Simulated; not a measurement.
Exchange energies: the exact (Fock) value of the Kohn-Sham orbitals and density-functional approximations, in hartree. Species: Sn2+ [Kr] 4d10 5s2; No+ [Rn] 5f14 7s1; Ru3+ [Kr] 4d5; Sr2+ [Kr]. All-electron calculation, non-relativistic Kohn-Sham, exchange-only B88, spin-polarised, spherical densities, point nucleus. Program: a radial shooting solver on a logarithmic mesh with Libxc functionals. Every spin shell is full or empty, so the densities are truly spherical. Functionals are evaluated on that one density, not self-consistently.

| functional | Sn2+ | No+ | Ru3+ | Sr2+ |
|---|---|---|---|---|
| exact | -158.228 | -511.572 | -128.318 | -101.622 |
| LDA | -150.56 | -494.40 | -121.68 | -96.086 |
| PBE | -157.58 | -510.10 | -127.72 | -101.18 |
| PBEsol | -154.66 | -503.47 | -125.22 | -99.077 |
| OPTX | -160.20 | -522.94 | -129.69 | -102.55 |
| AM05 | -151.09 | -495.20 | -122.18 | -96.522 |
| B86b | -158.25 | -511.68 | -128.29 | -101.65 |
| EV93 | -157.80 | -508.87 | -128.04 | -101.53 |
| APBE | -158.74 | -512.79 | -128.71 | -102.01 |
| TPSS | -157.80 | -509.29 | -127.99 | -101.47 |
| revTPSS | -156.79 | -507.25 | -127.15 | -100.77 |
| MS2 | -157.32 | -508.29 | -127.61 | -101.15 |
| MVS | -158.35 | -511.85 | -128.38 | -101.66 |

Time and hardware: 4 timed runs behind this took 0.26 to 0.5 s of wall time each, on one thread (processor not recorded).
